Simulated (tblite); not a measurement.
C4H7O2P.
Z-matrix (Å and degrees, GFN2-xTB geometry), rows numbered from 1:
```
C 
O   1  1.4123
C   2  1.3337  1  116.53
P   3  1.6880  2  121.83  1  -179.94
C   4  1.8663  3   95.55  2   179.98
C   5  1.4995  4  113.01  3   179.91
O   5  1.2065  4  122.86  3    -0.04
H   1  1.0885  2  106.46  3  -179.87
H   1  1.0941  2  110.98  3    60.92
H   1  1.0941  2  111.00  3   -60.65
H   3  1.0904  2  118.14  1     0.05
H   6  1.0890  5  108.90  4   -58.52
H   6  1.0876  5  111.01  4  -179.94
H   6  1.0890  5  108.98  4    58.53
```

Method: GFN2-xTB as coded in tblite; computed harmonic values from a numerical Hessian at the method's own geometry, unscaled. Errors from tens to a few hundred cm⁻¹ against measured bands are possible. One conformer, not necessarily the lowest.

Harmonic wavenumbers (cm⁻¹): 40.2, 65.9, 93.7, 117.7, 149.8, 236.8, 282.5, 311.2, 422.4, 478.4, 478.6, 625.5, 766.3, 951.7, 962.7, 969.7, 1046.2, 1105.4, 1117.4, 1139.0, 1237.6, 1328.0, 1360.5, 1404.4, 1439.5, 1440.5, 1460.5, 1463.6, 1730.3, 2939.6, 2947.9, 2959.9, 3009.2, 3018.3, 3035.4, 3039.5.

A = 5921, B = 1071, C = 917.4 MHz; mass 118.018 u (most abundant isotopes); point group Cs, symmetry number 1.

Task: What is the zero-point energy?

Result: Half the sum of the wavenumbers: 22588 cm⁻¹ = 64.58 kcal/mol.

Task: Give the ideal-gas entropy at 200 K and 1 bar in the rigid-rotor, harmonic-oscillator model (classical rotation).

Result: Translation 38.25, rotation 27.21, vibration 19.10: S = 84.6 cal/(mol K).

Task: And Cp and H(200 K) − H(0)?

Result: Cp = 25.61 cal/(mol K), of which vibrations give 17.67 (their classical limit is 36 R = 71.5); H(200 K) − H(0) = 3.57 kcal/mol without the zero-point energy, 1.98 from vibrations.

Task: How do the functions run with temperature in this model?

Result: 
```json
{"T (K)": "50", "S (cal/(mol K))": "58.2", "Cp (cal/(mol K))": "13.8", "H − H(0) (kcal/mol)": "0.52", "G − H(0) (kcal/mol)": "-2.39", "ln q(vib)": "0.66"}
{"T (K)": "100", "S (cal/(mol K))": "69.4", "Cp (cal/(mol K))": "18.6", "H − H(0) (kcal/mol)": "1.34", "G − H(0) (kcal/mol)": "-5.60", "ln q(vib)": "2.01"}
{"T (K)": "298.15", "S (cal/(mol K))": "96.0", "Cp (cal/(mol K))": "31.9", "H − H(0) (kcal/mol)": "6.39", "G − H(0) (kcal/mol)": "-22.22", "ln q(vib)": "6.96"}
{"T (K)": "373.15", "S (cal/(mol K))": "103.6", "Cp (cal/(mol K))": "36.6", "H − H(0) (kcal/mol)": "8.96", "G − H(0) (kcal/mol)": "-29.71", "ln q(vib)": "8.63"}
{"T (K)": "500", "S (cal/(mol K))": "115.4", "Cp (cal/(mol K))": "43.8", "H − H(0) (kcal/mol)": "14.07", "G − H(0) (kcal/mol)": "-43.61", "ln q(vib)": "11.28"}
{"T (K)": "750", "S (cal/(mol K))": "135.2", "Cp (cal/(mol K))": "54.2", "H − H(0) (kcal/mol)": "26.41", "G − H(0) (kcal/mol)": "-75.02", "ln q(vib)": "16.10"}
{"T (K)": "1000", "S (cal/(mol K))": "151.8", "Cp (cal/(mol K))": "61.0", "H − H(0) (kcal/mol)": "40.86", "G − H(0) (kcal/mol)": "-110.96", "ln q(vib)": "20.45"}
```

q(vib) and H(0) count from the zero-point level.

Task: Blend soft modes into free rotors: weight 1/[1 + (100 cm⁻¹/ν̃)⁴] for the oscillator and the rest for a rotor with moment μB/(μ + B), μ = h/(8π²ν), B = 10⁻⁴⁴ kg m². What vibrational entropy results?

Result: 17.38 cal/(mol K) in place of 19.10, which changes −T·S at 200 K by +0.34 kcal/mol.

Task: What must be added to the electronic energy to get the Gibbs energy at 200 K and 1 bar?

Result: ZPE + [H(200 K) − H(0)] − T·S = 64.58 + 3.57 − 16.91 = 51.24 kcal/mol.

Task: Which modes carry the vibrational entropy at 200 K?

Result: 40.2 cm⁻¹: 4.46; 65.9 cm⁻¹: 3.49; 93.7 cm⁻¹: 2.81; 117.7 cm⁻¹: 2.38; 149.8 cm⁻¹: 1.93; 236.8 cm⁻¹: 1.15 cal/(mol K); the other 30 give 2.88 together.

Hindered rotation and anharmonicity are outside this model. Other conformers, if any are populated, would add a mixing term that is left out.

Time: 0.85 s of wall time. Hardware: one thread, Intel Xeon Platinum 8488C (x86_64), no GPU, on a shared host. This covers the Hessian and the dipole derivatives.
